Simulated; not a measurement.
Consider the substitution at a C–Si bond: `C=C([SiH3])[SiH3]` + H₂S → `C=C([SiH3])S` + SiH₄.

Isolated molecules relaxed with PBE0-D4/def2-TZVP; ΔE leaves out vibrations. CCSD(T)/CBS adds triple-zeta CCSD(T) − MP2 to the extrapolated MP2 energy (def2 sets, frozen cores). This one scheme is used for every species. Functionals use def2-TZVPP. B3LYP here is the variant with VWN-RPA as its local correlation; programs differ in this. Each species was taken in one conformer, which may not be the lowest.

`C=C([SiH3])[SiH3]`:

Cartesian coordinates in Å:
```
C 0.520 1.051 1.153
C 0.097 0.197 0.215
Si 1.344 -0.824 -0.724
Si -1.730 0.046 -0.130
H -0.166 1.670 1.729
H 1.575 1.177 1.392
H 1.253 -0.545 -2.183
H 1.082 -2.276 -0.528
H 2.713 -0.498 -0.241
H -2.479 0.965 0.769
H -2.188 -1.352 0.096
H -2.022 0.390 -1.548
```

H₂S:

```xyz
3

S    -0.070    0.068   -0.612
H     0.210   -0.977    0.181
H    -0.141    0.909    0.431
```

`C=C([SiH3])S`:

Cartesian coordinates in Å:
```
C -1.126 0.876 0.072
C 0.110 0.375 0.094
Si 0.396 -1.441 -0.273
S 1.557 1.295 0.451
H -1.976 0.243 -0.158
H -1.339 1.922 0.278
H 1.044 -2.106 0.887
H 1.284 -1.594 -1.455
H -0.925 -2.061 -0.544
H 0.973 2.491 0.649
```

SiH₄:

```xyz
5

Si    0.000    0.000    0.000
H     0.514   -0.141    1.385
H     0.853   -0.786   -0.927
H     0.027    1.431   -0.395
H    -1.395   -0.505   -0.064
```

```json
{"level": "PBE-D4", "ΔE (kJ/mol)": "31.2", "difference from CCSD(T)/CBS": "-10.0"}
{"level": "r2SCAN-D4", "ΔE (kJ/mol)": "34.0", "difference from CCSD(T)/CBS": "-7.2"}
{"level": "PBE0-D4", "ΔE (kJ/mol)": "36.4", "difference from CCSD(T)/CBS": "-4.8"}
{"level": "B3LYP-D4", "ΔE (kJ/mol)": "36.1", "difference from CCSD(T)/CBS": "-5.1"}
{"level": "ωB97X-V", "ΔE (kJ/mol)": "38.3", "difference from CCSD(T)/CBS": "-2.9"}
{"level": "ωB97M-V", "ΔE (kJ/mol)": "40.6", "difference from CCSD(T)/CBS": "-0.6"}
{"level": "B2PLYP", "ΔE (kJ/mol)": "36.5", "difference from CCSD(T)/CBS": "-4.7"}
{"level": "PBE", "ΔE (kJ/mol)": "30.2", "difference from CCSD(T)/CBS": "-11.0"}
{"level": "r2SCAN", "ΔE (kJ/mol)": "33.5", "difference from CCSD(T)/CBS": "-7.7"}
{"level": "PBE0", "ΔE (kJ/mol)": "35.2", "difference from CCSD(T)/CBS": "-6.0"}
{"level": "B3LYP", "ΔE (kJ/mol)": "34.6", "difference from CCSD(T)/CBS": "-6.6"}
{"level": "HF/def2-TZVPP", "ΔE (kJ/mol)": "44.7", "difference from CCSD(T)/CBS": "3.5"}
{"level": "MP2/def2-TZVPP", "ΔE (kJ/mol)": "38.7", "difference from CCSD(T)/CBS": "-2.5"}
{"level": "SCS-MP2/def2-TZVPP", "ΔE (kJ/mol)": "38.6", "difference from CCSD(T)/CBS": "-2.6"}
{"level": "CCSD/def2-TZVPP", "ΔE (kJ/mol)": "43.2", "difference from CCSD(T)/CBS": "2.0"}
{"level": "CCSD(T)/def2-TZVPP", "ΔE (kJ/mol)": "41.0", "difference from CCSD(T)/CBS": "-0.2"}
{"level": "HF/def2-QZVPP", "ΔE (kJ/mol)": "45.2", "difference from CCSD(T)/CBS": "4.0"}
{"level": "MP2/def2-QZVPP", "ΔE (kJ/mol)": "38.9", "difference from CCSD(T)/CBS": "-2.3"}
{"level": "SCS-MP2/def2-QZVPP", "ΔE (kJ/mol)": "39.1", "difference from CCSD(T)/CBS": "-2.1"}
{"level": "HF/CBS(def2)", "ΔE (kJ/mol)": "45.3", "difference from CCSD(T)/CBS": "4.1"}
{"level": "MP2/CBS(def2)", "ΔE (kJ/mol)": "38.8", "difference from CCSD(T)/CBS": "-2.4"}
{"level": "CCSD/CBS(def2)", "ΔE (kJ/mol)": "43.3", "difference from CCSD(T)/CBS": "2.1"}
{"level": "CCSD(T)/CBS", "ΔE (kJ/mol)": "41.2", "difference from CCSD(T)/CBS": "0"}
```

Largest T1 diagnostic among the species: 0.012.

In def2-TZVPP, CCSD(T) changes the Hartree–Fock value by −3.7 kJ/mol (the triples alone add −2.2 kJ/mol) and MP2 changes it by −6.1 kJ/mol. From PBE to PBE0 (25 % exact exchange), in def2-TZVPP and without D4, ΔE moves by +5.1 kJ/mol.

CCSD(T)/CBS has its own doubt, a few kJ/mol and more with outer-core shells, so smaller differences from it don't rank the levels.

Wall times of runs on species here (3 to 12 atoms): PBE-D4/def2-TZVPP single point (4 runs), 0.2 to 3.5 s each on 2 to 4 threads; B97M-V/def2-TZVPP single point (3 runs), 0.55 to 14 s each on 2 threads; r2SCAN-D4/def2-TZVPP single point (4 runs), 0.45 to 7.5 s each on 2 to 4 threads; PBE0-D4/def2-TZVP relaxation (4 runs), 0.6 to 29 s each on 2 to 4 threads; CCSD(T)/def2-QZVPP single point (2 runs), 8 to 12 s each on 2 threads; CCSD(T)/def2-TZVPP single point (4 runs), 0.3 s to 1.9 min each on 2 to 4 threads. The processor was Arm Neoverse V2 (where recorded). Some hosts were shared, so the times are rough. The program was a development build.
